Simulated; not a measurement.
CH6BClSi can be A, `BC[SiH2]Cl`, or B, `BC([SiH3])Cl`.

Gas-phase electronic energies from the program, PBE0-D4/def2-TZVP geometries. CCSD(T)/CBS adds triple-zeta CCSD(T) − MP2 to the extrapolated MP2 energy (def2 sets, frozen cores). DFT in def2-TZVPP. B3LYP here is the variant with VWN-RPA as its local correlation; programs differ in this. Each species was taken in one conformer, which may not be the lowest.

Which is lower in electronic energy at CCSD(T)/CBS, and by how much? (Best estimate.)

The calculation gave: A, by 175.2 kJ/mol.

Give E(B) − E(A) in kJ/mol with B2PLYP, B3LYP-D4, MP2/def2-TZVPP, ωB97M-V, HF/def2-TZVPP, BLYP-D4, LDA (SPW92). (An estimate is asked.)

Computed: B2PLYP 175.6, B3LYP-D4 170.5, MP2/def2-TZVPP 179.8, ωB97M-V 175.1, HF/def2-TZVPP 185.3, BLYP-D4 163.3, LDA (SPW92) 162.8. None reverses the order clearly.

Does the order hold for the free energy at 298.15 K (harmonic terms from PBE0-D4)? (Estimate.)

The calculation gave: Yes: G(B) − G(A) = +168.7 kJ/mol, for one conformer each. Modes under 60 cm⁻¹, often nearly free rotors, make the harmonic entropy too high.

Largest T1 diagnostic: 0.011.

In def2-TZVPP, CCSD(T) changes the Hartree–Fock value by −11.9 kJ/mol (the triples alone add −2.7 kJ/mol) and MP2 changes it by −5.5 kJ/mol. At CCSD(T), def2-SVP lies −9.1 kJ/mol from the extrapolated value and def2-TZVPP −1.8 kJ/mol.

Wall times of runs on species here (10 atoms): BLYP-D4/def2-TZVPP single point (2 runs), 3.3 to 4.9 s each; B3LYP-D4/def2-TZVPP single point (2 runs), 7.5 to 13 s each; wB97M-V/def2-TZVPP single point (2 runs), 18 to 25 s each; PBE0-D4/def2-TZVP vibrational analysis (2 runs), 2.9 to 4.4 min each. They ran on 2 threads of Arm Neoverse V1 or Intel Xeon Platinum 8259CL. The hosts were shared, and the program was a development build.
